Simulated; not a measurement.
The numbers below are computed, except where a source is named.
Bk LIX, 39 electrons, occupied as [Kr] 4d3. Level of theory: scalar-relativistic Kohn-Sham, PBEsol, spin-polarised, spherical densities, finite nucleus; open shells are filled with parallel spins first (spin-orbit coupling, left out, can overturn this in heavy ions); Fermi nuclear charge, rms radius 5.82 fm (estimated from 0.836 A^(1/3) + 0.57 fm) (a radial shooting solver on a logarithmic mesh with Libxc functionals).

Unscreened Slater integrals over Kohn-Sham orbitals (hartree). They are taken over the spin-up orbitals. Empty in this configuration: 5s.

\begin{tabular}{lr}
integral & value \\ \hline
F0(4d,4d) & 3.1595 \\
F2(4d,4d) & 1.6026 \\
F4(4d,4d) & 1.0940 \\
F0(4d,4p) & 3.1402 \\
F2(4d,4p) & 1.5978 \\
G1(4d,4p) & 1.9749 \\
G3(4d,4p) & 1.2700 \\
F0(4d,4s) & 3.2234 \\
G2(4d,4s) & 1.6001 \\
F0(4d,3d) & 4.0284 \\
F2(4d,3d) & 1.2323 \\
F4(4d,3d) & 0.62726 \\
G0(4d,3d) & 0.38661 \\
G2(4d,3d) & 0.50248 \\
G4(4d,3d) & 0.39889 \\
F0(4d,5s) & 2.2773 \\
G2(4d,5s) & 0.26934 \\
F0(4p,4p) & 3.1319 \\
F2(4p,4p) & 1.6202 \\
F0(4p,4s) & 3.2114 \\
G1(4p,4s) & 2.1367 \\
F0(4p,3d) & 3.9582 \\
F2(4p,3d) & 1.1636 \\
G1(4p,3d) & 0.37473 \\
G3(4p,3d) & 0.38225 \\
F0(4p,5s) & 2.2729 \\
G1(4p,5s) & 0.24329 \\
F0(4s,4s) & 3.3018 \\
F0(4s,3d) & 4.1135 \\
G2(4s,3d) & 0.41177 \\
F0(4s,5s) & 2.3008 \\
G0(4s,5s) & 0.17881 \\
F0(3d,3d) & 7.1277 \\
F2(3d,3d) & 3.6552 \\
F4(3d,3d) & 2.3574 \\
F0(3d,5s) & 2.6057 \\
G2(3d,5s) & 0.13968 \\
F0(5s,5s) & 1.9333 \\
\end{tabular}

Derived for the open shells (J is the average intra-shell exchange parameter used in DFT+U). 4d: Racah B = F2/49 - 5 F4/441 = 0.02030 hartree, C = 35 F4/441 = 0.08682 hartree, C/B = 4.28, F4/F2 = 0.683, J = (F2 + F4)/14 = 0.1926 hartree.

Timing: the run behind this took 0.2 s on one thread (processor not recorded).
